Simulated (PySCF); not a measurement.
Isomers of C3H12BP. Theory: PySCF, PBE0-D3(BJ)/def2-SVP geometry optimisation, gas phase. Energies are electronic, without zero-point or thermal terms, for one conformer each. No frequencies were run at this level. Point groups hold within 0.08 Å.

Question: Rank from lowest to highest electronic energy at this level (kcal/mol).
A. `[BH3-][P+](C)(C)C`
B. B(PH3)Me3 (`CB(C)(C)<-P`)

Answer: A (0.0), B (8.5).

```tsv
SMILES	E (Eh)	E rel (kcal/mol)	dipole (D)	point group	A, B, C (MHz)
[BH3-][P+](C)(C)C	-487.24125	0.0	5.29	C3v	3459, 3193, 3191
CB(C)(C)<-P	-487.22778	8.5	3.49	–	3764, 2549, 2546
```

Question: How do the relative energies change in single points at PBE0/pcSseg-1 (no added dispersion term) on the same geometries?

Answer: 
```tsv
SMILES	PBE0-D3(BJ)/def2-SVP (kcal/mol)	PBE0/pcSseg-1 (kcal/mol)	shift
[BH3-][P+](C)(C)C	0.0	0.0	0.0
CB(C)(C)<-P	8.5	9.3	+0.8
```

Each column counts from its own lowest isomer. The order is unchanged; the largest shift is 0.8 kcal/mol.

Question: As an exercise, what shares would exp(−E/RT) give at 2000 K from these electronic energies alone (no entropy, no degeneracies)?

Answer: RT = 3.974 kcal/mol: [BH3-][P+](C)(C)C 89.3 %, CB(C)(C)<-P 10.7 %.

Wall times with 17 atoms in the input: PBE0/pcSseg-1 NMR shielding (2 runs), 22 s each; PBE0-D3(BJ)/def2-SVP geometry optimisation (2 runs), 34 to 50 s each. They ran on one thread of Arm Neoverse V1. Each time covers all that its run computed. The hosts were shared, so the times are rough.
